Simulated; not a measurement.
Ionisation ladder of californium, from Cf XXIII to Cf XLIV. Each ion is in the ground configuration listed by NIST, and IE = E(next ion) - E(this ion). Calculated with a radial shooting solver on a logarithmic mesh with Libxc functionals: scalar-relativistic Kohn-Sham, BLYP, spin-polarised, spherical densities, finite nucleus; open shells are filled with parallel spins first (spin-orbit coupling, left out, can overturn this in heavy ions); Fermi nuclear charge, rms radius 5.84 fm (estimated from 0.836 A^(1/3) + 0.57 fm).

species              configuration  E (hartree)  IE, Delta-SCF (eV)  -e(HOMO) (eV)     HOMO  <r> HOMO (bohr)  IE, NIST (eV)    kind  error (eV)
Cf XXIII             [Xe] 4f14 5d8  -32748.0290              604.04         588.96  5d down            0.704            597  theory        +7.0
Cf XXIV              [Xe] 4f14 5d7  -32725.8308              635.24         620.05  5d down            0.698            630  theory        +5.2
Cf XXV               [Xe] 4f14 5d6  -32702.4860              666.72         651.40  5d down            0.691            662  theory        +4.7
Cf XXVI              [Xe] 4f14 5d5  -32677.9846              706.99         691.16    5d up            0.685            695  theory       +12.0
Cf XXVII             [Xe] 4f14 5d4  -32652.0033              739.81         723.86    5d up            0.679            744  theory        -4.2
Cf XXVIII            [Xe] 4f14 5d3  -32624.8157              772.90         756.84    5d up            0.674            778  theory        -5.1
Cf XXIX              [Xe] 4f14 5d2  -32596.4123              806.20         790.07    5d up            0.669            814  theory        -7.8
Cf XXX               [Xe] 4f14 5d1  -32566.7849              839.65         823.48    5d up            0.663            847  theory        -7.3
Cf XXXI                  [Xe] 4f14  -32535.9282              1031.5         1014.3       5p            0.610           1010  theory       +21.5
Cf XXXII    [Kr] 4d10 4f14 5s2 5p5  -32498.0222              1067.7         1050.5  5p down            0.606           1050  theory       +17.7
Cf XXXIII   [Kr] 4d10 4f14 5s2 5p4  -32458.7865              1103.9         1086.7  5p down            0.602           1090  theory       +13.9
Cf XXXIV    [Kr] 4d10 4f14 5s2 5p3  -32418.2203              1148.8         1131.1    5p up            0.598           1120  theory       +28.8
Cf XXXV     [Kr] 4d10 4f14 5s2 5p2  -32376.0015              1186.2         1168.5    5p up            0.595           1250  theory       -63.8
Cf XXXVI    [Kr] 4d10 4f14 5s2 5p1  -32332.4108              1223.3         1205.8    5p up            0.591           1300  theory       -76.7
Cf XXXVII       [Kr] 4d10 4f14 5s2  -32287.4550              1428.9         1409.8       5s            0.542           1420  theory        +8.9
Cf XXXVIII      [Kr] 4d10 4f14 5s1  -32234.9431              1473.2         1453.8    5s up            0.539           1470  theory        +3.2
Cf XXXIX            [Kr] 4d10 4f14  -32180.8023              1751.2         1716.5       4f            0.301           1620  theory      +131.2
Cf XL               [Kr] 4d10 4f13  -32116.4460              1822.7         1787.5  4f down            0.299           1700  theory      +122.7
Cf XLI              [Kr] 4d10 4f12  -32049.4639              1895.1         1859.5  4f down            0.296           1790  theory      +105.1
Cf XLII             [Kr] 4d10 4f11  -31979.8204              1968.5         1932.4  4f down            0.293           1880  theory       +88.5
Cf XLIII            [Kr] 4d10 4f10  -31907.4806              2042.8         2006.3  4f down            0.291           1960  theory       +82.8
Cf XLIV              [Kr] 4d10 4f9  -31832.4103              2118.0         2081.1  4f down            0.288           2050  theory       +68.0

Reference values: NIST Atomic Spectra Database (exp. = measured, semi-emp. = semi-empirical, theory = theoretical value adopted there). The ionisation energy per charge of the ion left behind rises most, in proportion, at Cf XXXI ([Xe] 4f14), from 27.988 to 33.273 eV. Open shells are spherical and high-spin; term and fine-structure splittings are not resolved. Spin-orbit splitting is averaged out at the scalar-relativistic level.

Time and hardware: 23 timed runs behind this took 0.2 to 0.27 s of wall time each (median 0.25 s), on one thread (processor not recorded).
